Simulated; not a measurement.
Question: U, configuration [Rn] 5f2.5 6d1.5 7s2 (fractional occupations, a model configuration). Calculated with a radial shooting solver on a logarithmic mesh with Libxc functionals: scalar-relativistic Kohn-Sham, PBEsol, spin-unpolarised, spherical densities, point nucleus. Some entries of the table are withheld. Estimate them.

| orbital | occ. | eigenvalue (hartree) | <r^2> (bohr^2) | <1/r> (bohr^-1) |
|---|---|---|---|---|
| 1s | 2 | -4265.697 | 0.0002613 | 123.0 |
| 2s | 2 | -797.6502 | 0.003906 | (1) |
| 2p | 6 | -662.2988 | 0.003497 | 24.15 |
| 3s | 2 | -201.4507 | 0.02503 | 10.67 |
| 3p | 6 | -163.9011 | 0.02687 | 9.317 |
| 3d | 10 | -131.4315 | 0.02237 | 8.646 |
| 4s | 2 | -51.38518 | 0.1156 | 4.656 |
| 4p | 6 | -39.12582 | 0.1351 | 4.092 |
| 4d | 10 | -26.82566 | 0.1475 | 3.696 |
| 4f | 14 | -13.78517 | 0.1473 | 3.353 |
| 5s | 2 | -11.48470 | 0.4965 | 2.099 |
| 5p | 6 | -7.69293 | 0.6325 | 1.810 |
| 5d | 10 | -3.71231 | 0.8829 | 1.500 |
| 6s | 2 | -1.81140 | 2.389 | 0.9015 |
| 6p | 6 | -0.89248 | 3.659 | 0.7172 |
| 5f | 2.5 | -0.17739 | 2.607 | 0.9313 |
| 7s | 2 | (2) | (3) | 0.3157 |
| 6d | 1.5 | -0.10053 | 11.71 | 0.4146 |

Answer: 
(1) 2s <1/r> (bohr^-1): 28.97
(2) 7s eigenvalue (hartree): -0.16378
(3) 7s <r^2> (bohr^2): 17.76

Time and hardware: the calculation behind this took 0.22 s on one thread (processor not recorded).
